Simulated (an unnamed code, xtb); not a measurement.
Ranking isomers of CH2F2Si−

4 gas-phase structures of CH2F2Si−, found in a search over its isomers (lower ones may exist). Each was relaxed with GFN2-xTB:

A. the doublet with the links of `F[C](F)[SiH2-]`
B. a doublet given by its coordinates
C. the doublet with the links of `[CH2][Si-](F)F`
D. the doublet with the links of `F[CH][SiH-]F`

B (Å):

```xyz
6

C    -1.9649   -1.9616   -1.0031
F    -1.1383    0.7359   -1.6078
F     0.4634   -0.6643   -0.3444
Si   -1.1843   -0.4554   -0.4358
H    -2.9078   -2.2337   -0.4882
H    -1.3104    0.4762    0.7255
```

Close contacts (Å): C1–Si4 1.79, F2–Si4 1.67, F3–Si4 1.66, C1–H5 1.11, Si4–H6 1.49.

**Question.** Which do you expect lowest at r2SCAN-D4/def2-SVPD, and how would the others follow?

**Answer.** Calculated order at r2SCAN-D4/def2-SVPD: C (0.0), B (88.4), D (240.9), A (380.5) kJ/mol.

Energies above the lowest of each column, in kJ/mol; the last columns are at B3LYP-D3(BJ)/def2-SVPD geometries and were run for some of them only (a dash: not run or not comparable):

| structure | GFN2-xTB | HF/STO-3G | r2SCAN-D4/def2-SVPD | B3LYP-D3(BJ)/def2-SVPD | CCSD(T)/def2-SVPD |
| --- | --- | --- | --- | --- | --- |
| C | 0.0 | 0.0 | 0.0 | 0.0 | 0.0 |
| B | 19.3 | 151.3 | 88.4 | 85.8 | 76.4 |
| D | 138.9 | 89.9 | 240.9 | 225.1 | 235.8 |
| A | 272.0 | 102.7 | 380.5 | – | – |

Every level run on C puts it lowest or level with the lowest. Some further structures that were screened fall inside this span and aren't listed. Flexible structures stand in one conformer each, not always the lowest. Frequencies (B3LYP-D3(BJ)/def2-SVPD) were run for B, C, D alone. Open shells are spin-unrestricted, some with notable spin contamination.

Over these structures GFN2-xTB departs from r2SCAN-D4/def2-SVPD by 35.4 kJ/mol on average once a common shift is removed. The r2SCAN-D4/def2-SVPD energy: about 1.3 s on a shared host (unnamed code).

Hardware used for the timed run behind this: 2 threads of Intel Xeon 6975P-C (Granite Rapids). The machine was shared with other jobs. The unnamed code was a development build.
